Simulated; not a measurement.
Values are calculated unless marked as measured or tabulated.
Task: The mean radii <r> (bohr) of the occupied orbitals of an atom or ion are listed with their occupations. Code: a radial shooting solver on a logarithmic mesh with Libxc functionals. Model: non-relativistic Kohn-Sham, PBE, spin-polarised, spherical densities, point nucleus.

| orbital | occ. | <r> |
|---|---|---|
| 1s up | 1 | 0.01739 |
| 1s down | 1 | 0.01739 |
| 2s up | 1 | 0.07294 |
| 2s down | 1 | 0.07294 |
| 2p up | 3 | 0.06155 |
| 2p down | 3 | 0.06155 |
| 3s up | 1 | 0.1825 |
| 3s down | 1 | 0.1825 |
| 3p up | 3 | 0.1733 |
| 3p down | 3 | 0.1733 |
| 3d up | 5 | 0.1506 |
| 3d down | 5 | 0.1506 |
| 4s up | 1 | 0.3940 |
| 4s down | 1 | 0.3940 |
| 4p up | 3 | 0.3949 |
| 4p down | 3 | 0.3949 |
| 4d up | 5 | 0.3944 |
| 4d down | 5 | 0.3944 |
| 4f up | 7 | 0.3897 |
| 4f down | 7 | 0.3897 |
| 5s up | 1 | 0.8397 |
| 5s down | 1 | 0.8397 |
| 5p up | 3 | 0.8851 |
| 5p down | 3 | 0.8851 |
| 5d up | 5 | 1.021 |
| 5d down | 5 | 1.021 |
| 6s up | 1 | 1.986 |
| 6s down | 1 | 1.983 |
| 6p up | 3 | 2.315 |
| 6p down | 3 | 2.304 |
| 7s up | 1 | 6.087 |

Name the element and its charge. Open shells, if any, are filled with parallel spins first.

Result: Z = 87, francium, charge 0: Fr in [Rn] 7s1. The 1s radius gives Z: for a bare nucleus <r> = 1.5/Z, 0.01724 bohr for Z = 87, and screening makes it slightly larger (0.01739 here). The occupations add up to 87, and the charge is Z minus that.

Cost: the calculation behind this needed 0.34 s on one thread (processor not recorded).
